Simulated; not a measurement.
Program: an electronic-structure code.

Input file:

```yaml
crystal:
  periodic: [false, false, false]
  atoms:
    - { symbol: W, position_ang: [-0.030958, 0.334304, 0.570988] }
    - { symbol: H, position_ang: [0.591496, -1.553021, 0.912727] }
    - { symbol: F, position_ang: [1.856565, 0.620636, 0.332039] }
    - { symbol: F, position_ang: [-0.200744, 2.20014, 0.631148] }
    - { symbol: F, position_ang: [-1.922381, 0.282579, 0.238798] }
    - { symbol: H, position_ang: [-0.225919, -1.636912, 0.924457] }
    - { symbol: F, position_ang: [0.056186, -0.508882, -1.112316] }
    - { symbol: "N", position_ang: [-0.052918, 0.115985, 2.50299] }
    - { symbol: H, position_ang: [-0.033103, -0.707914, 3.109446] }
    - { symbol: H, position_ang: [-0.038224, 0.983087, 3.059721] }
magnetization:
  spin_polarized: true
  initial_magnetization: 1
basis:
  gaussian: { orbitals: def2-SVP }
hamiltonian:
  xc: pbe
neb:
  order_check: false
  images: 9
  f_tol: 0.05
  max_iterations: 8
  optimiser: fire
  climbing: immediate
  final_atoms:
    - { symbol: W, position_ang: [-0.10785756, 0.20480947, 0.15766952] }
    - { symbol: H, position_ang: [1.02228628, -0.64062519, 2.585608] }
    - { symbol: F, position_ang: [1.80803281, 0.28805485, 0.06126469] }
    - { symbol: F, position_ang: [-0.04871699, 1.91590003, 1.00613322] }
    - { symbol: F, position_ang: [-2.00715092, 0.23592134, 0.4329005] }
    - { symbol: H, position_ang: [-0.03849852, -1.46672831, 0.54393574] }
    - { symbol: F, position_ang: [-0.27920056, -0.27365609, -1.63139702] }
    - { symbol: "N", position_ang: [0.13571752, -0.15825267, 2.37898604] }
    - { symbol: H, position_ang: [-0.62837186, -0.72837711, 2.76862874] }
    - { symbol: H, position_ang: [0.1437598, 0.7529557, 2.86626858] }
  initial_path:
    images:
      - { positions_ang: [[-0.030958, 0.334304, 0.570988], [0.591496, -1.553021, 0.912727], [1.856565, 0.620636, 0.332039], [-0.200744, 2.20014, 0.631148], [-1.922381, 0.282579, 0.238798], [-0.225919, -1.636912, 0.924457], [0.056186, -0.508882, -1.112316], [-0.052918, 0.115985, 2.50299], [-0.033103, -0.707914, 3.109446], [-0.038224, 0.983087, 3.059721]] }
      - { positions_ang: [[-0.02752604, 0.26910213, 0.45679426], [0.47573833, -1.24366281, 1.12413908], [1.8507968, 0.53323589, 0.26093762], [-0.19838422, 2.13009523, 0.50810958], [-1.90896887, 0.19265398, 0.19573969], [-0.15092697, -1.65031271, 0.7366061], [0.03721091, -0.40271867, -1.25980539], [-0.03613318, 0.08953654, 2.66831747], [-0.10297325, -0.73356653, 3.25939829], [0.06116649, 0.94563894, 3.2197613]] }
      - { positions_ang: [[-0.02409407, 0.20390027, 0.34260051], [0.35998066, -0.93430462, 1.33555117], [1.84502861, 0.44583577, 0.18983624], [-0.19602445, 2.06005045, 0.38507117], [-1.89555675, 0.10272897, 0.15268138], [-0.07593494, -1.66371342, 0.54875521], [0.01823583, -0.29655534, -1.40729479], [-0.01934836, 0.06308808, 2.83364494], [-0.1728435, -0.75921905, 3.40935057], [0.16055698, 0.90819088, 3.37980159]] }
      - { positions_ang: [[-0.02066211, 0.1386984, 0.22840677], [0.24422299, -0.62494644, 1.54696325], [1.83926041, 0.35843566, 0.11873487], [-0.19366467, 1.99000568, 0.26203275], [-1.88214462, 0.01280395, 0.10962308], [-0.00094291, -1.67711412, 0.36090431], [-0.00073926, -0.19039201, -1.55478418], [-0.00256355, 0.03663963, 2.9989724], [-0.24271375, -0.78487158, 3.55930286], [0.25994747, 0.87074283, 3.53984189]] }
      - { positions_ang: [[-0.01723014, 0.07349654, 0.11421303], [0.12846532, -0.31558825, 1.75837533], [1.83349221, 0.27103554, 0.04763349], [-0.1913049, 1.9199609, 0.13899434], [-1.86873249, -0.07712106, 0.06656477], [0.07404912, -1.69051483, 0.17305342], [-0.01971435, -0.08422868, -1.70227357], [0.01422127, 0.01019117, 3.16429987], [-0.312584, -0.8105241, 3.70925515], [0.35933795, 0.83329477, 3.69988218]] }
      - { positions_ang: [[-0.01379818, 0.00829467, 1.929e-05], [0.01270765, -0.00623006, 1.96978741], [1.82772401, 0.18363543, -0.02346789], [-0.18894512, 1.84991613, 0.01595592], [-1.85532036, -0.16704608, 0.02350646], [0.14904115, -1.70391554, -0.01479748], [-0.03868943, 0.02193465, -1.84976296], [0.03100609, -0.01625729, 3.32962734], [-0.38245425, -0.83617663, 3.85920744], [0.45872844, 0.79584671, 3.85992248]] }
      - { positions_ang: [[-0.03261005, 0.04759763, 0.03154933], [0.21462338, -0.13310909, 2.09295153], [1.82378577, 0.20451931, -0.00652137], [-0.16089949, 1.86311291, 0.21399138], [-1.88568648, -0.0864526, 0.10538527], [0.11153321, -1.65647809, 0.09694917], [-0.08679166, -0.03718349, -1.80608978], [0.05194837, -0.04465637, 3.13949908], [-0.43163777, -0.81461672, 3.6410917], [0.39573471, 0.78726851, 3.6611917]] }
      - { positions_ang: [[-0.05142193, 0.08690059, 0.06307938], [0.4165391, -0.25998811, 2.21611565], [1.81984753, 0.22540319, 0.01042514], [-0.13285387, 1.87630969, 0.41202684], [-1.91605259, -0.00585911, 0.18726408], [0.07402528, -1.60904065, 0.20869581], [-0.13489388, -0.09630164, -1.76241659], [0.07289066, -0.07305544, 2.94937082], [-0.48082129, -0.79305682, 3.42297596], [0.33274098, 0.7786903, 3.46246092]] }
      - { positions_ang: [[-0.07023381, 0.12620355, 0.09460943], [0.61845483, -0.38686714, 2.33927977], [1.81590929, 0.24628708, 0.02737166], [-0.10480824, 1.88950647, 0.6100623], [-1.9464187, 0.07473437, 0.26914288], [0.03651735, -1.5616032, 0.32044245], [-0.18299611, -0.15541979, -1.7187434], [0.09383295, -0.10145452, 2.75924256], [-0.53000482, -0.77149692, 3.20486022], [0.26974726, 0.7701121, 3.26373014]] }
      - { positions_ang: [[-0.08904568, 0.16550651, 0.12613947], [0.82037055, -0.51374617, 2.46244388], [1.81197105, 0.26717096, 0.04431817], [-0.07676261, 1.90270325, 0.80809776], [-1.97678481, 0.15532785, 0.35102169], [-0.00099059, -1.51416576, 0.4321891], [-0.23109834, -0.21453794, -1.67507021], [0.11477524, -0.1298536, 2.5691143], [-0.57918834, -0.74993701, 2.98674448], [0.20675353, 0.7615339, 3.06499936]] }
      - { positions_ang: [[-0.10785756, 0.20480947, 0.15766952], [1.02228628, -0.64062519, 2.585608], [1.80803281, 0.28805485, 0.06126469], [-0.04871699, 1.91590003, 1.00613322], [-2.00715092, 0.23592134, 0.4329005], [-0.03849852, -1.46672831, 0.54393574], [-0.27920056, -0.27365609, -1.63139702], [0.13571752, -0.15825267, 2.37898604], [-0.62837186, -0.72837711, 2.76862874], [0.1437598, 0.7529557, 2.86626858]] }
  spring: -5.0
```

Launched with:

```bash
$ dft run input.yaml --threads 4 --pin off --max-ram 5120MiB --backend cpu --events-out ev --progress --plain --runs-dir out
```

Question: What happens when this is run?

Answer: The program refused the input.

```
Error: invalid value for `neb.spring`: must be finite and > 0; got -5 eV/Å²
```

Timing: the PBE/def2-SVP path search behind this (10 atoms in its input) lasted 0.03 s of wall time on 4 threads of Arm Neoverse V1. The host was shared with other jobs. The program was a development build.
